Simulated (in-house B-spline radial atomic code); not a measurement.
Orbital energies and mean radii along the 40-electron series, configuration [Kr] 4d4. The effective charge is n√(-2ε), a non-relativistic measure. Computed with a radial B-spline atomic code at the basis-set limit: non-relativistic Hartree-Fock, average of the configuration, point nuclei.

For ions that NIST doesn't list, the configuration is carried over from the isoelectronic series.

This level leaves out relativity, spin-orbit splitting included, which matters for heavy ions.

```json
{"ion": "Ds70+", "Z": "110", "energy of 2p (Eh)": "-1108.9", "mean radius of 2p (bohr)": "0.048006", "energy of 4s (Eh)": "-206.68", "mean radius of 4s (bohr)": "0.26398", "effective charge of 2p": "94.187"}
{"ion": "Rg71+", "Z": "111", "energy of 2p (Eh)": "-1132.46", "mean radius of 2p (bohr)": "0.047551", "energy of 4s (Eh)": "-211.85", "mean radius of 4s (bohr)": "0.26109", "effective charge of 2p": "95.183"}
{"ion": "Cn72+", "Z": "112", "energy of 2p (Eh)": "-1156.28", "mean radius of 2p (bohr)": "0.047104", "energy of 4s (Eh)": "-217.07", "mean radius of 4s (bohr)": "0.25826", "effective charge of 2p": "96.178"}
{"ion": "Fl74+", "Z": "114", "energy of 2p (Eh)": "-1204.65", "mean radius of 2p (bohr)": "0.046236", "energy of 4s (Eh)": "-227.71", "mean radius of 4s (bohr)": "0.25278", "effective charge of 2p": "98.169"}
{"ion": "Mc75+", "Z": "115", "energy of 2p (Eh)": "-1229.21", "mean radius of 2p (bohr)": "0.045813", "energy of 4s (Eh)": "-233.12", "mean radius of 4s (bohr)": "0.25013", "effective charge of 2p": "99.165"}
{"ion": "Lv76+", "Z": "116", "energy of 2p (Eh)": "?", "mean radius of 2p (bohr)": "?", "energy of 4s (Eh)": "?", "mean radius of 4s (bohr)": "?", "effective charge of 2p": "?"}
{"ion": "Ts77+", "Z": "117", "energy of 2p (Eh)": "?", "mean radius of 2p (bohr)": "?", "energy of 4s (Eh)": "?", "mean radius of 4s (bohr)": "?", "effective charge of 2p": "?"}
{"ion": "Og78+", "Z": "118", "energy of 2p (Eh)": "-1304.4", "mean radius of 2p (bohr)": "0.044591", "energy of 4s (Eh)": "-249.73", "mean radius of 4s (bohr)": "0.2425", "effective charge of 2p": "102.15"}
```

Problem. Fill in the row of Lv76+.

Solution. energy of 2p (Eh): -1254.03; mean radius of 2p (bohr): 0.045398; energy of 4s (Eh): -238.6; mean radius of 4s (bohr): 0.24754; effective charge of 2p: 100.16.

Problem. Fill in the row of Ts77+.

Solution. energy of 2p (Eh): -1279.09; mean radius of 2p (bohr): 0.044991; energy of 4s (Eh): -244.13; mean radius of 4s (bohr): 0.24499; effective charge of 2p: 101.16.

Problem. How does the screening of 2p change?

Solution. Z less the effective charge goes from 15.81 at Z = 110 to 15.85 at Z = 118.

Time and hardware: 8 timed runs behind this took 0.04 to 0.07 s of wall time each (median 0.07 s), on one thread (processor not recorded).
